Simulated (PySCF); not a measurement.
Isomers of C5H6FNO.

All values: PBE0/pcSseg-1 (PySCF) at GFN2-xTB geometries, gas phase, one conformer each.

Task: Rank by the lowest IAO charge on any atom, lowest value first.
A. `[CH:1]#[C:2][C@@H:3]([F:4])[CH2:5][C:6]([NH2:7])=[O:8]` with C2–C3–C5–C6 172°, C3–C5–C6–N7 74°, C5–C6–N7–H -9° and -175°
B. `[CH3:1][C:2](=[O:3])/[N:4]=[CH:5]/[CH:6]=[CH:7]\[F:8]` with C1–C2–N4–C5 104°, N4–C5–C6–C7 179°
C. `[CH3:1][c:2]1[cH:3][c:4]([CH2:5][F:6])[n:7][o:8]1` with C3–C4–C5–F6 -24°
D. `[N:1]#[C:2][CH2:3][C@@H:4]([CH:5]=[O:6])[CH2:7][F:8]` with C2–C3–C4–C5 173°, C3–C4–C5–O6 -8°, C3–C4–C7–F8 174°

Result: A (-0.506 e), B (-0.480 e), C (-0.440 e), D (-0.376 e).

Task: Rank by the highest IAO charge on any atom, lowest value first.
A. `[O:1]=[CH:2][NH:3][C@@H:4]1[CH:5]=[CH:6][C@H:7]1[F:8]` with O1–C2–N3–C4 1°, C2–N3–C4–C5 -132°
B. `[CH3:1][c:2]1[cH:3][c:4]([CH2:5][F:6])[n:7][o:8]1` with C3–C4–C5–F6 -24°
C. `[CH3:1][C:2](=[O:3])/[N:4]=[CH:5]/[CH:6]=[CH:7]\[F:8]` with C1–C2–N4–C5 104°, N4–C5–C6–C7 179°
D. `[N:1]#[C:2][CH2:3][C@@H:4]([CH:5]=[O:6])[CH2:7][F:8]` with C2–C3–C4–C5 173°, C3–C4–C5–O6 -8°, C3–C4–C7–F8 174°

Result: B (+0.204 e), D (+0.264 e), A (+0.309 e), C (+0.453 e).

Task: Rank by LUMO energy, lowest first.
A. `[N:1]#[C:2][CH2:3][C@@H:4]([CH:5]=[O:6])[CH2:7][F:8]` with C2–C3–C4–C5 173°, C3–C4–C5–O6 -8°, C3–C4–C7–F8 174°
B. `[CH3:1][C:2](=[O:3])/[N:4]=[CH:5]/[CH:6]=[CH:7]\[F:8]` with C1–C2–N4–C5 104°, N4–C5–C6–C7 179°
C. `[CH:1]#[C:2][C@@H:3]([CH2:4][F:5])[C:6]([NH2:7])=[O:8]` with C2–C3–C4–F5 -78°, C2–C3–C6–N7 39°, C3–C6–N7–H -8° and -179°
D. `[CH3:1][c:2]1[cH:3][c:4]([CH2:5][F:6])[n:7][o:8]1` with C3–C4–C5–F6 -24°
E. `[CH:1]#[C:2][C@@H:3]([F:4])[CH2:5][C:6]([NH2:7])=[O:8]` with C2–C3–C5–C6 172°, C3–C5–C6–N7 74°, C5–C6–N7–H -9° and -175°
F. `[O:1]=[CH:2][NH:3][C@@H:4]1[CH:5]=[CH:6][C@H:7]1[F:8]` with O1–C2–N3–C4 1°, C2–N3–C4–C5 -132°

Result: B (-1.86 eV), A (-1.42 eV), F (-0.59 eV), D (-0.40 eV), E (0.00 eV), C (0.24 eV).

All values together:

```csv
SMILES,μ (D),HOMO (eV),LUMO (eV),lowest IAO charge (e),highest IAO charge (e),lowest Hirshfeld charge (e),highest Hirshfeld charge (e)
C#C[C@@H](CF)C(N)=O,3.76,-7.63,0.24,-0.501 (N),+0.450 (C),-0.277 (O),+0.186 (C)
O=CN[C@@H]1C=C[C@H]1F,4.82,-7.59,-0.59,-0.475 (O),+0.309 (C),-0.277 (O),+0.135 (H)
N#CC[C@@H](C=O)CF,1.87,-8.13,-1.42,-0.376 (O),+0.264 (C),-0.224 (N),+0.141 (C)
C#C[C@@H](F)CC(N)=O,2.56,-7.46,0.00,-0.506 (N),+0.443 (C),-0.301 (O),+0.173 (C)
CC(=O)/N=C/C=C\F,4.26,-7.24,-1.86,-0.480 (C),+0.453 (C),-0.276 (O),+0.183 (C)
Cc1cc(CF)no1,2.25,-7.51,-0.40,-0.440 (C),+0.204 (C),-0.130 (N),+0.082 (C)
```

Conformers: `[CH:1]#[C:2][C@@H:3]([CH2:4][F:5])[C:6]([NH2:7])=[O:8]` with C2–C3–C4–F5 -78°, C2–C3–C6–N7 39°, C3–C6–N7–H -8° and -179°; `[O:1]=[CH:2][NH:3][C@@H:4]1[CH:5]=[CH:6][C@H:7]1[F:8]` with O1–C2–N3–C4 1°, C2–N3–C4–C5 -132°; `[N:1]#[C:2][CH2:3][C@@H:4]([CH:5]=[O:6])[CH2:7][F:8]` with C2–C3–C4–C5 173°, C3–C4–C5–O6 -8°, C3–C4–C7–F8 174°; `[CH:1]#[C:2][C@@H:3]([F:4])[CH2:5][C:6]([NH2:7])=[O:8]` with C2–C3–C5–C6 172°, C3–C5–C6–N7 74°, C5–C6–N7–H -9° and -175°; `[CH3:1][C:2](=[O:3])/[N:4]=[CH:5]/[CH:6]=[CH:7]\[F:8]` with C1–C2–N4–C5 104°, N4–C5–C6–C7 179°; `[CH3:1][c:2]1[cH:3][c:4]([CH2:5][F:6])[n:7][o:8]1` with C3–C4–C5–F6 -24°.

Timing: 6 timed runs behind this (PBE0/pcSseg-1 NMR shielding; inputs of 14 atoms) took 25 to 77 s of wall time each (median 36 s), on one thread of various Arm Neoverse and Intel Xeon processors (where recorded). Some hosts were shared, so the times are rough.
